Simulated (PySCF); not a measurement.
NICS in isomers of C7H12NP.

NICS is the negative of the GIAO shielding at a point without a nucleus: at the ring centre (0) and 1 Å above and below it (1); zz is the component along the ring normal. Level: GIAO PBE0/pcSseg-1 (PySCF, non-relativistic, gas phase) on the GFN2-xTB geometries, one conformer each. Atom numbers follow the mapped SMILES.

**Question.** Order these rings by mean NICS(1)zz, lowest (most negative) first (ppm).
A. ring C2–C3–C4–P5–C9 in `[CH3:1][c:2]1[cH:3][cH:4][p:5]([N:6]([CH3:7])[CH3:8])[cH:9]1`
B. ring N5–C6–C7–P8–C9 in `[CH3:1][CH2:2][C@H:3]([CH3:4])[n:5]1[cH:6][cH:7][p:8][cH:9]1`
C. ring C2–C3–N4–C8–P9 in `[CH3:1][c:2]1[cH:3][n:4]([CH:5]([CH3:6])[CH3:7])[cH:8][p:9]1`
D. ring C3–C4–P5 in `[CH2:1]=[CH:2][C:3]1=[CH:4][P@:5]1(=[NH:6])[CH:7]([CH3:8])[CH3:9]`

**Answer.** B (-28.7), C (-25.8), D (-7.7), A (-5.7).

```json
{"SMILES": "CC[C@H](C)n1ccpc1", "ring": "5-membered ring with N and P; formal bonds all aromatic", "NICS(0)": "-12.7", "NICS(1)": "-11.2", "NICS(1)zz": "-28.7", "HOMA": "0.86", "rms pucker (Å)": "0.00", "ring atoms with four or more neighbours": "0"}
{"SMILES": "Cc1cn(C(C)C)cp1", "ring": "5-membered ring with N and P; formal bonds all aromatic", "NICS(0)": "-12.2", "NICS(1)": "-10.6", "NICS(1)zz": "-25.8", "HOMA": "0.81", "rms pucker (Å)": "0.00", "ring atoms with four or more neighbours": "0"}
{"SMILES": "C=CC1=C[P@]1(=N)C(C)C", "ring": "3-membered ring with P; formal bonds 1 double, 2 single", "NICS(0)": "-13.7", "NICS(1)": "-6.7", "NICS(1)zz": "-7.7", "HOMA": "–", "rms pucker (Å)": "0.00", "ring atoms with four or more neighbours": "1"}
{"SMILES": "Cc1ccp(N(C)C)c1", "ring": "5-membered ring with P; bonds drawn aromatic by RDKit's count", "NICS(0)": "-1.7", "NICS(1)": "-4.3", "NICS(1)zz": "-5.7", "HOMA": "0.05", "rms pucker (Å)": "0.06", "ring atoms with four or more neighbours": "0"}
```

NICS(0) gives another order. The isotropic NICS(1) gives the same order. HOMA uses Krygowski's 1993 parameters; it is left out where a ring has a four-coordinate atom, a triple bond, no multiple bond or a kind of bond without parameters. NICS(1) and NICS(1)zz are means over the two faces.

Cost: 4 timed runs behind this (PBE0/pcSseg-1 NMR shielding; inputs of 21 atoms) took 43 s to 1.9 min of wall time each, on one thread of Arm Neoverse V1 or Arm Neoverse V2 (where recorded). Some hosts were shared with other jobs.
